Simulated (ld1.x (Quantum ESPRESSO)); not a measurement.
Pseudopotential generation for Bi: PAW, PBE, scalar-relativistic.

ld1.x (Quantum ESPRESSO) 7.5 input, shortened:

```
&input
   title='Bi', zed=83., rel=1, dft='PBE', iswitch=3,
   config='[Xe] 4f14 5d10 6s2 6p3 6d-2'
 /
 &inputp
   pseudotype=3, lpaw=.true., tm=.true., lloc=-1, rcloc=1.65,
   nlcc=.true., new_core_ps=.true., rcore=1.35,
   which_augfun='BG', rmatch_augfun=1.35
 /
5
6S  1  0   2.00   0.00  1.65  2.05  0.0
6S  1  0   0.00   4.25  1.65  2.05  0.0
6P  2  1   3.00   0.00  2.25  2.55  0.0
6P  2  1   0.00   1.60  2.25  2.55  0.0
6D  3  2  -2.00   0.35  2.05  2.30  0.0
 &test
   configts(1)='6s2 6p3'
 /
```

All-electron outer shells of the reference configuration (PBE, scalar-relativistic, ld1.x):

| shell | level (eV) | outermost node (bohr) | outermost maximum (bohr) |
| --- | --- | --- | --- |
| 5p | -95.86 | 0.48 | 0.86 |
| 5d | -27.08 | 0.51 | 1.03 |
| 6s | -14.48 | 0.98 | 1.88 |
| 6p | -4.57 | 1.14 | 2.44 |

Problem. Does this generation succeed?

Solution. No. ld1.x (Quantum ESPRESSO) 7.5 stopped with "new_paw_hamiltonian: negative rho": the spherical valence density built from the smooth waves and the augmentation charge turned negative at some radius.

Timing: the calculation behind this lasted 0.44 s of wall time on one thread (processor not recorded).
